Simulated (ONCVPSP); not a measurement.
chlorine: ONCV pseudisation with PW91, scalar-relativistic reference atom.

Cl, optimised norm-conserving Vanderbilt (ONCV), made with ONCVPSP 4.0.1 (PW91, scalar-relativistic). Core [Ne], reference 3s2 3p5. Waves: 3s: rc 0.95 bohr, ncon 4, nbas 7, qcut 5.9 1/bohr, local; 3p: rc 1.20 bohr, ncon 3, nbas 6, qcut 6.5 1/bohr, 2 projectors, debl 3 Ha. Local part: the s channel. Core correction: none.

All-electron outer shells of the reference configuration (PW91, scalar-relativistic, ld1.x):

| shell | level (eV) | outermost node (bohr) | outermost maximum (bohr) |
| --- | --- | --- | --- |
| 2s | -252.79 | 0.12 | 0.36 |
| 2p | -191.85 | – | 0.30 |
| 3s | -20.74 | 0.55 | 1.27 |
| 3p | -8.65 | 0.53 | 1.43 |

**Question.** Does this generation succeed?

**Answer.** No. ONCVPSP 4.0.1 stopped with "optimize: ERROR ps0norm > uunorm, code will stop": the continuity conditions at rc already need more norm inside rc than the all-electron wave has, so norm conservation cannot be met. It happened in the s channel.

Time and hardware: the ONCVPSP run behind this lasted 0.22 s of wall time on one thread (processor not recorded).
